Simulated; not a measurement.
The numbers below are computed, except where a source is named.
Ra52+, configuration [Kr].

Code: a radial shooting solver on a logarithmic mesh with Libxc functionals. Model: non-relativistic Kohn-Sham, LDA (Slater exchange, Perdew-Wang correlation), spin-unpolarised, spherical densities, point nucleus; relativity is left out, which matters for an element this heavy.

Energy parts (eV):
part                       energy
total                  -573567.06
kinetic                 573470.42
electron-nucleus      -1249110.33
Hartree                 109777.77
exchange-correlation     -7704.92

Orbitals (lengths in bohr, moments of r in powers of bohr):
orbital  occ.  eigenvalue (eV)      <r>  <1/r>       <r^4>
1s          2        -94267.47  0.01720  87.40   3.930e-07
2s          2        -18454.24  0.07201  20.71  0.00006152
2p          6        -17928.06  0.06074  20.75  0.00003820
3s          2        -6498.005   0.1770  8.272    0.001855
3p          6        -6252.299   0.1677  8.232    0.001602
3d         10        -5802.451   0.1453  8.157    0.001011
4s          2        -3180.653   0.3435  4.211     0.02405
4p          6        -3069.661   0.3384  4.166     0.02332
4d          0        -2874.075   0.3240  4.074     0.02076
5s          0        -1883.660   0.5697  2.539      0.1748

The highest occupied level is 4p at -3069.7 eV. Virial ratio -V/T = 2.00017.

The run behind this took 0.07 s (wall time) on one thread (processor not recorded).
